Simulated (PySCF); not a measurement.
Order these species by their calculated properties.

Species are written as SMILES; each is one conformer at its optimised geometry, gas phase, non-relativistic unless stated. Electronic properties by PySCF.

Dipoles, sizes and rotational constants follow the conformer. The torsions of the flexible species, by atom-mapped SMILES:
- `[CH3:1][C:2]1=[CH:3][S:4][SiH2:5][Si@@:6]1([SiH3:7])[PH2:8]`: H–P8–Si6–Si5 -80°, H–P8–Si6–Si5 -172°
- `[CH3:1][O:2][c:3]1[o:4][c:5]([C:6](=[O:7])[Cl:8])[cH:9][c:10]1[CH3:11]`: C1–O2–C3–O4 -1°, O4–C5–C6–O7 180°
- `[CH3:1][O:2][C:3](=[O:4])[C:5]1=[CH:6][CH2:7][C:8]([Cl:9])=[CH:10][O:11]1`: C1–O2–C3–O4 0°, O2–C3–C5–C6 180°
- `[CH3:1][C:2](=[O:3])[c:4]1[cH:5][cH:6][c:7]([C:8](=[O:9])[F:10])[o:11]1`: C1–C2–C4–C5 180°, C6–C7–C8–O9 0°
- `[CH2:1]=[C:2]([CH3:3])[O:4][SiH-:5][PH2:6]`: C1–C2–O4–Si5 170°, C2–O4–Si5–P6 175°, H–P6–Si5–O4 97°, H–P6–Si5–O4 -171°
- `[CH3:1][CH2:2][C:3]#[C:4][CH2:5][CH2:6][CH2:7][F:8]`: C4–C5–C6–C7 66°, C5–C6–C7–F8 70°
- `[CH2:1]=[CH:2][P:3]([CH2:4][PH2:5])[C:6]([CH3:7])([CH3:8])[CH3:9]`: C1–C2–P3–C4 -154°, C2–P3–C4–P5 79°, C2–P3–C6–C7 -69°, H–P5–C4–P3 45°, H–P5–C4–P3 -47°
- `[CH3:1][C:2]([CH3:3])([CH3:4])[c:5]1[p:6][c:7]([Cl:8])[cH:9][s:10]1`: C1–C2–C5–P6 120°

The conformers of `C=C[C@@H](C(C)=O)[Si@H](O)N[SiH3]` and `C=CCP(CP)CCC` aren't listed.

Question: Rank by HOMO–LUMO gap, lowest first (PBE0/pcSseg-1 at GFN2-xTB geometries).
A. `CC1=CS[SiH2][Si@@]1([SiH3])P`
B. `C(Cl)(c1cc(c(OC)o1)C)=O`
C. `CC=C=CC#N`
D. `N#CC1=CCC1`

Answer: B (4.86 eV), A (5.35 eV), D (6.44 eV), C (6.81 eV).

Question: Rank by smallest rotational constant, highest first (GFN2-xTB).
A. `C(=C=CC#N)C`
B. `c1cc2ccc([O-])cc2cc1`
C. `COC1=C(C)C=C(C(=O)Cl)O1`
D. `CCC#CCCCF`
E. `C=C(C)O[SiH-]P`
F. `CC(=O)C1=CC=C(C(=O)F)O1`
G. `COC(=O)C1=CCC(Cl)=CO1`

Answer: A (1.522 GHz), E (0.933 GHz), D (0.763 GHz), B (0.659 GHz), F (0.530 GHz), C (0.468 GHz), G (0.384 GHz).

By how much do the two ends of that ranking differ?

By 1.138 GHz, between `CC=C=CC#N` and `COC(=O)C1=CCC(Cl)=CO1`.

Question: Rank by HOMO energy, lowest first (PBE0/pcSseg-1 at GFN2-xTB geometries).
A. `CC=C=CC#N`
B. `C=C[C@@H](C(C)=O)[Si@H](O)N[SiH3]`
C. `CC1=CS[SiH2][Si@@]1([SiH3])P`
D. `C=CCP(CP)CCC`

Answer: A (-8.08 eV), B (-7.03 eV), D (-6.69 eV), C (-6.24 eV).

Question: Rank by dipole moment, highest first (PBE0/pcSseg-1 at GFN2-xTB geometries).
A. `c1c(pc(C(C)(C)C)s1)Cl`
B. `COC(=O)C1=CCC(Cl)=CO1`
C. `C=CP(CP)C(C)(C)C`
D. `c1(oc(cc1)C(C)=O)C(F)=O`
E. `O=C(Cl)c1oc(OC)c(c1)C`
F. `N#CC1=CCC1`
G. `CC=C=CC#N`

Answer: E (5.37 D), G (4.84 D), F (4.46 D), A (2.71 D), C (1.83 D), D (1.15 D), B (0.93 D).

Cost: 13 timed runs behind this (PBE0/pcSseg-1 NMR shielding; inputs of 11 to 25 atoms) took 7.9 s to 2.9 min of wall time each (median 64 s), on one thread of various AMD EPYC, Arm Neoverse and Intel Xeon processors (where recorded). Some hosts were shared with other jobs.
